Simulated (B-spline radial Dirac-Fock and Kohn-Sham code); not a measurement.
**Core and valence levels of Cm⁹⁵⁺**

System: Cm⁹⁵⁺, configuration 1s1; nuclear rms radius 5.8153 fm (A = 247).

Input file task.json (cfg lists n, l and occupation; rrms is the nuclear radius in fm):

```json
{"items": [{
  "Z": 96,
  "q": 95,
  "cfg": [[1, 0, 1]],
  "A": 247,
  "rrms": 5.8153,
  "do": ["binding"]
}]}
```

Launch: `python xray_run.py task.json out`

These are calculated numbers from an atomic code on a B-spline grid; the model is relaxed Dirac-Fock hole states (ΔSCF) with Breit and QED corrections and a finite nucleus. No correlation. Energies are counted from the vacuum level.

All terms are in eV, carry their sign (relaxation lowers the binding energy) and add up to the binding energy; ⟨r⟩ is the mean radius of the orbital in the initial state.

| subshell | −ε (Koopmans) | relaxation | Gaunt | retardation | self-energy | vacuum polarisation | binding energy | ⟨r⟩ (bohr) |
| --- | --- | --- | --- | --- | --- | --- | --- | --- |
| K | 146052.1 | 0.00 | 0.00 | 0.00 | -423.22 | 112.79 | 145741.6 | 0.013 |

For the deepest level, K (1s), the Breit terms make up 0.000 % of the binding energy, QED -0.213 % and orbital relaxation 0.000 %.

Going to the tabulated ground configuration of the next ion removes an electron from K (1s), computed at 145741.6 eV. NIST lists 145740.1 ± 1.6 eV as the ionisation energy of this species (theoretical), -1.52 eV from the computed value, within the stated uncertainty.
